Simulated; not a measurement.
Species: Am2+. Configuration: [Rn] 5f6.5 7s0.5 (fractional occupations, a model configuration).

Calculated with a radial shooting solver on a logarithmic mesh with Libxc functionals: Dirac Kohn-Sham, PBEsol, spin-unpolarised, spherical densities, point nucleus; open shells fill j = l - 1/2 first.

Energy parts (hartree):
part                       energy
total                 -30512.9995
kinetic                38165.3429
electron-nucleus      -79453.9470
Hartree                11276.3212
exchange-correlation    -500.7166

Orbitals (lengths in bohr, moments of r in powers of bohr; r(max) is where P^2 peaks; r(90%) holds 90 % of the orbital's charge):
| orbital | occ. | eigenvalue (hartree) | r(max) | <r^4> | r(90%) | <r^2> |
|---|---|---|---|---|---|---|
| 1s1/2 | 2 | -4605.156 | 0.007640 | 1.643e-07 | 0.0242 | 0.0002383 |
| 2s1/2 | 2 | -871.0528 | 0.04616 | 0.00002194 | 0.0852 | 0.003493 |
| 2p1/2 | 2 | -840.5453 | 0.03265 | 0.00001244 | 0.0737 | 0.002392 |
| 2p3/2 | 4 | -675.2937 | 0.04199 | 0.00002485 | 0.0878 | 0.003554 |
| 3s1/2 | 2 | -222.5139 | 0.1305 | 0.0007798 | 0.207 | 0.02263 |
| 3p1/2 | 2 | -208.6984 | 0.1206 | 0.0006582 | 0.199 | 0.02028 |
| 3p3/2 | 4 | -170.2980 | 0.1391 | 0.001088 | 0.226 | 0.02636 |
| 3d3/2 | 4 | -148.8008 | 0.1067 | 0.0006827 | 0.201 | 0.01970 |
| 3d5/2 | 6 | -141.1589 | 0.1115 | 0.0007868 | 0.209 | 0.02130 |
| 4s1/2 | 2 | -58.13204 | 0.2901 | 0.01557 | 0.435 | 0.1043 |
| 4p1/2 | 2 | -51.86117 | 0.2858 | 0.01575 | 0.437 | 0.1036 |
| 4p3/2 | 4 | -41.68343 | 0.3213 | 0.02477 | 0.489 | 0.1305 |
| 4d3/2 | 4 | -31.81591 | 0.3085 | 0.02548 | 0.495 | 0.1287 |
| 4d5/2 | 6 | -29.96606 | 0.3185 | 0.02881 | 0.510 | 0.1371 |
| 4f5/2 | 6 | -16.97354 | 0.2687 | 0.02902 | 0.512 | 0.1282 |
| 4f7/2 | 8 | -16.47816 | 0.2731 | 0.03078 | 0.519 | 0.1323 |
| 5s1/2 | 2 | -13.49805 | 0.5974 | 0.2697 | 0.884 | 0.4389 |
| 5p1/2 | 2 | -11.00627 | 0.6128 | 0.3197 | 0.924 | 0.4736 |
| 5p3/2 | 4 | -8.49887 | 0.6855 | 0.5090 | 1.04 | 0.5971 |
| 5d3/2 | 4 | -4.87183 | 0.7346 | 0.8348 | 1.18 | 0.7438 |
| 5d5/2 | 6 | -4.49908 | 0.7581 | 0.9593 | 1.22 | 0.7964 |
| 6s1/2 | 2 | -2.43915 | 1.265 | 6.552 | 1.97 | 2.135 |
| 6p1/2 | 2 | -1.71315 | 1.378 | 10.59 | 2.22 | 2.673 |
| 6p3/2 | 4 | -1.31113 | 1.580 | 19.17 | 2.58 | 3.584 |
| 5f5/2 | 6 | -0.68957 | 0.9472 | 8.847 | 2.07 | 2.014 |
| 5f7/2 | 0.5 | -0.64527 | 0.9667 | 10.30 | 2.14 | 2.154 |
| 7s1/2 | 0.5 | -0.56966 | 3.049 | 233.7 | 4.83 | 12.76 |

The highest occupied level is 7s1/2 at -15.501 eV. The density falls to 0.001 e/bohr^3 at r = 4.02 bohr. Summed over all electrons, <r^2> = 59.98 bohr^2, which gives a Langevin (diamagnetic) susceptibility term of -47.5 x 10^-6 cm^3/mol.

The run behind this took 0.21 s of wall time on one thread (processor not recorded).
